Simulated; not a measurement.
A nudged elastic band was laid between two geometries of C₂H₈AlNO (13 atoms, charge 0, multiplicity 1).

Method: RHF/6-31G* in the program.

```yaml
movable_images: 9
climbing_image: yes
spring: 5.0 eV/Å²
optimiser: quadratic models (default)
start_path: straight line
force_threshold: 0.03 eV/Å
iteration_limit: 47
end_points: relaxed
```

Initial state:

```xyz
13
Properties=species:S:1:pos:R:3
C -1.424 0.483 -0.001
N -0.271 -0.223 0.558
C 0.810 -0.734 -0.428
O 0.433 -0.615 -1.753
Al 1.541 0.676 0.723
H -1.087 1.281 -0.644
H -2.000 0.909 0.811
H -2.064 -0.175 -0.579
H -0.573 -0.938 1.192
H 0.997 -1.765 -0.154
H -0.139 -1.328 -2.005
H 2.348 0.198 2.007
H 1.449 2.198 0.288
```

Final state:

```xyz
13
Properties=species:S:1:pos:R:3
C -1.461 0.233 -0.270
N -0.329 -0.420 0.388
C 1.029 -0.436 -0.359
O 0.934 0.015 -1.662
Al 1.151 0.659 1.264
H -1.793 -0.313 -1.146
H -1.180 1.229 -0.576
H -2.282 0.303 0.433
H -0.593 -1.330 0.714
H 1.379 -1.461 -0.312
H 0.609 -0.669 -2.233
H 1.742 -0.051 2.558
H 0.814 2.208 1.215
```

Problem. What changes between the two ends?

Solution. No bond is made or broken. The dihedral H8–C1–N2–Al5 goes from 144 to -95°. The two ends are copies of one structure, up to a mirror image or an exchange of like atoms.

Problem. Give the energies along the band, and the barrier.

Solution. The run converged. The highest image is number 5 of 0 to 10, 11.9 kJ/mol above the ends, which have the same energy within 2 meV. Another band between the same ends (9 images) ends at a top of the same energy, where a vibrational analysis finds 1 clearly imaginary mode.

```csv
image,path coordinate (Å),energy (kJ/mol),dihedral H8–C1–N2–Al5 (°)
0,0.00,0.0,144
1,0.37,1.0,156
2,0.74,3.8,169
3,1.11,7.5,-178
4,1.49,10.6,-165
5,1.86,11.9,-152
6,2.20,10.7,-140
7,2.54,7.7,-129
8,2.88,4.0,-117
9,3.22,1.0,-106
10,3.56,0.0,-95
```

Problem. What is the geometry of the highest image?

Solution. 
```xyz
13
Properties=species:S:1:pos:R:3
C -1.478 0.365 -0.118
N -0.315 -0.325 0.464
C 0.948 -0.586 -0.416
O 0.754 -0.314 -1.755
Al 1.356 0.687 1.015
H -1.374 0.447 -1.189
H -1.579 1.361 0.291
H -2.382 -0.190 0.105
H -0.600 -1.155 0.942
H 1.194 -1.628 -0.253
H 0.309 -1.034 -2.183
H 2.037 0.093 2.324
H 1.152 2.243 0.787
```

Run time: 3.7 min on 1 thread of Arm Neoverse V2, with other jobs on the host, peak memory 0.18 GiB.
